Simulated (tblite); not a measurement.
Compound: C₇H₁₄SSi.
SMILES with atom numbers: `[CH3:1][CH2:2][S:3][C@@H:4]1[CH2:5][Si@H:6]1[CH:7]1[CH2:8][CH2:9]1` (hydrogens: H10, H11, H12 on C1; H13, H14 on C2; H15 on C4; H16, H17 on C5; H18 on Si6; H19 on C7; H20, H21 on C8; H22, H23 on C9)

Computed geometry: GFN2-xTB, gas phase.

Task: List the bond lengths, angles and torsions at this level.

Result: 
```json
{"bond": "C1–C2", "length (Å)": "1.516", "order": "single"}
{"bond": "C2–S3", "length (Å)": "1.832", "order": "single"}
{"bond": "S3–C4", "length (Å)": "1.792", "order": "single"}
{"bond": "C4–C5", "length (Å)": "1.537", "order": "single"}
{"bond": "C5–Si6", "length (Å)": "1.884", "order": "single"}
{"bond": "Si6–C7", "length (Å)": "1.874", "order": "single"}
{"bond": "C7–C8", "length (Å)": "1.503", "order": "single"}
{"bond": "C8–C9", "length (Å)": "1.489", "order": "single"}
{"bond": "C4–Si6", "length (Å)": "1.890", "order": "single"}
{"bond": "C7–C9", "length (Å)": "1.506", "order": "single"}
{"bond": "C1–H10, C1–H11, C1–H12", "length (Å)": "1.088", "order": "single"}
{"bond": "C2–H13", "length (Å)": "1.090", "order": "single"}
{"bond": "C2–H14", "length (Å)": "1.089", "order": "single"}
{"bond": "C4–H15", "length (Å)": "1.083", "order": "single"}
{"bond": "C5–H16", "length (Å)": "1.083", "order": "single"}
{"bond": "C5–H17", "length (Å)": "1.082", "order": "single"}
{"bond": "Si6–H18", "length (Å)": "1.453", "order": "single"}
{"bond": "C7–H19", "length (Å)": "1.083", "order": "single"}
{"bond": "C8–H20", "length (Å)": "1.080", "order": "single"}
{"bond": "C8–H21", "length (Å)": "1.079", "order": "single"}
{"bond": "C9–H22", "length (Å)": "1.080", "order": "single"}
{"bond": "C9–H23", "length (Å)": "1.079", "order": "single"}
```

Bonds in one row agree within 0.01 Å and their mean is given. Orders are formal, as drawn. A selection of angles:
```json
{"angle": "C2–C1–H10", "degrees": "110.0"}
{"angle": "C2–C1–H11", "degrees": "110.7"}
{"angle": "H10–C1–H11", "degrees": "108.4"}
{"angle": "H10–C1–H12", "degrees": "108.8"}
{"angle": "C1–C2–S3", "degrees": "112.8"}
{"angle": "C1–C2–H13", "degrees": "111.5"}
{"angle": "C1–C2–H14", "degrees": "111.1"}
{"angle": "S3–C2–H13", "degrees": "107.1"}
{"angle": "S3–C2–H14", "degrees": "104.8"}
{"angle": "H13–C2–H14", "degrees": "109.2"}
{"angle": "C2–S3–C4", "degrees": "100.7"}
{"angle": "S3–C4–C5", "degrees": "116.6"}
{"angle": "S3–C4–Si6", "degrees": "118.7"}
{"angle": "S3–C4–H15", "degrees": "111.1"}
{"angle": "C5–C4–Si6", "degrees": "65.8"}
{"angle": "C5–C4–H15", "degrees": "116.5"}
{"angle": "Si6–C4–H15", "degrees": "121.2"}
{"angle": "C4–C5–Si6", "degrees": "66.2"}
{"angle": "C4–C5–H16", "degrees": "115.3"}
{"angle": "C4–C5–H17", "degrees": "115.0"}
{"angle": "Si6–C5–H16", "degrees": "122.2"}
{"angle": "Si6–C5–H17", "degrees": "119.0"}
{"angle": "H16–C5–H17", "degrees": "111.5"}
{"angle": "C5–Si6–C7", "degrees": "119.5"}
{"angle": "C5–Si6–H18", "degrees": "117.2"}
{"angle": "C7–Si6–H18", "degrees": "117.6"}
{"angle": "C4–Si6–C5", "degrees": "48.1"}
{"angle": "C4–Si6–C7", "degrees": "118.3"}
{"angle": "C4–Si6–H18", "degrees": "117.9"}
{"angle": "Si6–C7–C8", "degrees": "118.3"}
{"angle": "Si6–C7–C9", "degrees": "119.6"}
{"angle": "Si6–C7–H19", "degrees": "116.9"}
{"angle": "C8–C7–C9", "degrees": "59.3"}
{"angle": "C8–C7–H19", "degrees": "115.1"}
{"angle": "C9–C7–H19", "degrees": "115.2"}
{"angle": "C7–C8–C9", "degrees": "60.4"}
{"angle": "C7–C8–H20", "degrees": "118.4"}
{"angle": "C7–C8–H21", "degrees": "118.2"}
{"angle": "C9–C8–H20", "degrees": "118.5"}
{"angle": "C9–C8–H21", "degrees": "118.2"}
{"angle": "H20–C8–H21", "degrees": "113.4"}
{"angle": "C8–C9–H22", "degrees": "118.4"}
{"angle": "C8–C9–H23", "degrees": "118.3"}
{"angle": "C7–C9–C8", "degrees": "60.3"}
```

Dihedral angles: C1–C2–S3–C4 -75° (synclinal); C2–S3–C4–C5 -68° (synclinal); S3–C4–C5–Si6 -111° (anticlinal); C4–C5–Si6–C7 -103° (anticlinal); C5–Si6–C7–C8 -127° (anticlinal); Si6–C7–C8–C9 109° (anticlinal); S3–C4–Si6–C5 108° (anticlinal); Si6–C7–C9–C8 -107° (anticlinal).

The 3-membered ring C4–C5–Si6 has internal angles of 48.1° to 66.2°. The 5 C–C bonds span 1.489 Å (C8–C9, drawn single) to 1.537 Å (C4–C5, drawn single), a spread of 0.048 Å. The 3-membered ring C7–C8–C9 has internal angles of 59.3° to 60.4°. Of the pairs four or more bonds apart, C5···H13 is among the closest relative to their van der Waals radii: 2.85 Å, 98 % of the sum of Bondi's values. Si6 (SiH silicon) has angles from 48.1° to 119.5°. The C–S distances run from 1.792 Å (S3–C4, drawn single) to 1.832 Å (C2–S3, drawn single), a spread of 0.040 Å. S3 (sulfide sulfur) is bent (angle 100.7°).

Point group: C1 (no symmetry element, even within 0.4 Å). Its lowest GFN2-xTB frequency is 20i cm⁻¹, too small to tell a flat minimum from a shallow saddle. One conformer, not necessarily the lowest.

Wall-clock times with 23 atoms in the input: GFN2-xTB harmonic vibrations run, 1.2 s; GFN2-xTB geometry optimisation, 1.7 s. They ran on one thread of Arm Neoverse V1. This isn't a like-for-like benchmark. The hosts were shared with other jobs.
